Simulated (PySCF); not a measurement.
How the method changes the constants of FrCl

State: ¹Σ⁺ (singlet), closed shell. Set-up: PySCF, spin-free X2C with a Gaussian nucleus, basis sets Fr cc-pVTZ-X2C, Cl cc-pVTZ-DK. De refers to Fr + Cl in their high-spin ground configurations, without counterpoise correction. A positive dipole means Fr(−)Cl(+).

```csv
Level,Re (Å),ωe (cm⁻¹),De (eV),μ (D),"CPU s a point (SCF and correlation, without the integrals)"
RHF,3.075,188,3.21,-11.36,1.5
RHF-MP2,2.977,203,4.28,n/a,2.5
RHF-SCS-MP2,2.996,200,4.20,n/a,n/a
RHF-CCSD,2.995,200,4.05,n/a,n/a
RHF-CCSD(T),2.989,201,4.11,n/a,38
PBE,2.967,200,4.27,-9.53,2.9
PW91,2.965,201,4.31,-9.51,2.1
TPSS,2.973,201,4.40,-9.76,3.9
r²SCAN,2.981,199,4.40,-10.08,3.8
r²SCANh,2.981,201,4.35,-10.17,5.8
PBE0,2.966,203,4.25,-9.98,7.5
BHandHLYP,3.006,199,4.06,-10.52,4
ωB97M-V,2.987,201,4.46,-10.35,62
```

Question: Which functional lies closest to RHF-CCSD(T) in De, which farthest, and by how much do they differ from it?

Answer: Closest is BHandHLYP (+1.7 pm in Re, -1.0 % in ωe, -0.05 eV in De against RHF-CCSD(T) in the same basis), farthest ωB97M-V (-0.2 pm in Re, +0.0 % in ωe, +0.35 eV in De). CCSD(T) converges more slowly with the basis than the functionals do and binds too weakly in this one, so the order can change at the basis-set limit.

Question: What does a quarter of exact exchange do here, going from PBE to PBE0?

Answer: PBE0 less PBE: -0.1 pm in Re, +1.5 % in ωe, -0.02 eV in De. Exact exchange removes part of the self-interaction that spreads semilocal densities, and in most molecules shortens and stiffens the bond and lowers De.

Question: What does the step from GGA to meta-GGA do here, going from PBE to r²SCAN?

Answer: r²SCAN less PBE: +1.4 pm in Re, -0.5 % in ωe, +0.13 eV in De. 

Correlated steps freeze 39 core orbitals. These are scalar-relativistic numbers at best; spin–orbit coupling would shift them, the dissociation energy most. Where the molecule has an RHF reference, its open-shell atoms are computed with UHF.

The whole job (state search and all levels along the bond) took about 22 min on 2 threads of Arm Neoverse V1 (shared host), peak memory 5.1 GiB.
